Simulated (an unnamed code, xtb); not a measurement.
PBE against PBE0 for C2H6OSi2, multiplicity 1. Each level is taken at its own relaxed geometries (xtb for GFN2-xTB; the unnamed code for the rest; where no basis is named, def2-TZVP; DFT functionals carry a dispersion term only where D3 is named).

The structure compared is the lowest at PBE0 among those that both levels reach and that pass the checks made (modes over 15 cm⁻¹, clear bonding, no singlet with degenerate open orbitals and, where defined, T1 under 0.022 for singlets or 0.03 for open shells and <S²> within 0.1 of the pure value). Its geometry at PBE0:

```xyz
11

C     -1.1806    -0.5609     0.4478
C     -0.1990    -1.4693     0.3548
O      1.0631    -1.2115    -0.0546
Si     1.4246     0.3884    -0.4818
Si    -0.7291     1.1747    -0.0324
H     -2.1501    -0.9020     0.7912
H     -0.3319    -2.5193     0.6055
H      2.5362     0.8486     0.3887
H      1.8913     0.3854    -1.8915
H     -0.8405     2.1640     1.0735
H     -1.4838     1.7019    -1.2014
```
Charge 0, spin multiplicity 1.

```tsv
quantity	GFN2-xTB	PBE	PBE0	PBE − PBE0
OC[Si@H]1C=[SiH]1 (C1) above C1=C[SiH2][SiH2]O1 (Cs) (kcal/mol)	-	63.9	67.4	-3.4
C=C[Si@@H]1O[SiH2]1 (C1) above C1=C[SiH2][SiH2]O1 (Cs) (kcal/mol)	22.3	3.2	4.7	-1.6
OC1=C[SiH2][SiH2]1 (Cs) above C1=C[SiH2][SiH2]O1 (Cs) (kcal/mol)	52.7	28.0	29.2	-1.2
OC[SiH]=C=[SiH2] (Cs) above C1=C[SiH2][SiH2]O1 (Cs) (kcal/mol)	-	82.1	86.9	-4.8
mean C–C bond (Å)	1.332	1.352	1.341	+0.011
mean C–H bond (Å)	1.081	1.093	1.086	+0.008
mean C–Si bond (Å)	1.881	1.866	1.856	+0.009
mean O–C bond (Å)	1.344	1.365	1.352	+0.014
mean O–Si bond (Å)	1.662	1.718	1.695	+0.023
mean Si–H bond (Å)	1.465	1.496	1.486	+0.010
mean Si–Si bond (Å)	2.307	2.346	2.336	+0.010
highest mode (cm⁻¹)	3100	3121	3208	-87
```

A dash: that level gave no like point that passes the checks.

Energy differences are electronic, without zero-point terms. The ab initio and DFT runs are restricted. Only some starts were tried; other isomers or loose complexes may lie lower. Modes are matched by rank, not by symmetry. 

PBE0 is itself an approximate functional, so these are differences between two approximations. Differences are taken before rounding.
Bonds are judged by distance (1.2 times the sum of covalent radii, 1.32 for bridging hydrogen, 1.5 where pieces are held stiffly; atoms across a flat four-ring of two O, N, S or halogen bridges, and doubly bridged s-block atoms, are not joined).
